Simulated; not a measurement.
Reactions of C2H4FGeNO, SMILES `C[O][GeH]([F])[C]#N`.

Isolated molecules relaxed with PBE0-D4/def2-TZVP; ΔE leaves out vibrations. CCSD(T)/CBS is the MP2 limit (def2-TZVPP, def2-QZVPP) plus CCSD(T) − MP2 in def2-TZVPP, frozen cores. This one scheme is used for every species, atoms too. Functionals use def2-TZVPP. No spin–orbit coupling; open shells (•) take unrestricted orbitals. Spin–orbit coupling would lower the free atoms: a little for C, F, O; clearly for Ge. Bonds to Ge, Se are less sure, by a few kJ/mol each and by 10 to 20 or more in all where they break to atoms, as the def2 sets lack core-valence functions. Scalar relativity is left out up to krypton. One conformer a species, not always the lowest.

| reaction | CCSD(T)/CBS(def2) (eV) |
| --- | --- |
| `C[O][GeH]([F])[C]#N` + H₂O → `C[O][GeH]([OH])[F]` + `C#N` | -0.37 |
| `C[O][GeH]([F])[C]#N` + H₂Se → `C[O][GeH]([F])[SeH]` + `C#N` | -0.55 |
| `C[O][GeH]([F])[C]#N` + H–F → `N#[C][GeH]([F])[F]` + CH₃OH | ? |
| `C[O][GeH]([F])[C]#N` → `C#N` + `C[O][Ge][F]` | 0.39 |
| `C[O][GeH]([F])[C]#N` + HCl → `N#[C][GeH]([F])[Cl]` + CH₃OH | -0.27 |
| `C[O][GeH]([F])[C]#N` + H–F → `C[O][GeH]([F])[F]` + `C#N` | ? |
| `C[O][GeH]([F])[C]#N` + CH₃SH → `C[O][GeH]([F])[S]C` + `C#N` | -0.47 |
| `C[O][GeH]([F])[C]#N` + H₂ → `C[O][GeH2][C]#N` + H–F | 0.45 |
| `C[O][GeH]([F])[C]#N` → 2 C• + F• + Ge• + 4 H• + N• + O• | ? |
| `C[O][GeH]([F])[C]#N` → `N#[C][GeH][F]`• + `C[O]`• | 4.42 |

(1) Fill in the missing values. (Estimate.)

Largest T1 diagnostic: 0.019, for `C[O]`•.

Results:

(1) The calculation gave: `C[O][GeH]([F])[C]#N` + H–F → `N#[C][GeH]([F])[F]` + CH₃OH: -0.14 eV; `C[O][GeH]([F])[C]#N` + H–F → `C[O][GeH]([F])[F]` + `C#N`: -0.63 eV; `C[O][GeH]([F])[C]#N` → 2 C• + F• + Ge• + 4 H• + N• + O•: +41.11 eV.

Wall-clock times of runs on species here (2 to 13 atoms): PBE0-D4/def2-TZVPP single point (19 runs), 0.05 to 7 s each on 2 to 4 threads, plus one NVIDIA H100 GPU for one of the runs; PBE0-D4/def2-TZVP vibrational analysis (15 runs), 0.15 s to 3.4 min each on 2 to 4 threads. They ran on various AMD EPYC, Arm Neoverse and Intel Xeon processors (where recorded). Some hosts and some GPUs were shared with other jobs. The program was a development build.
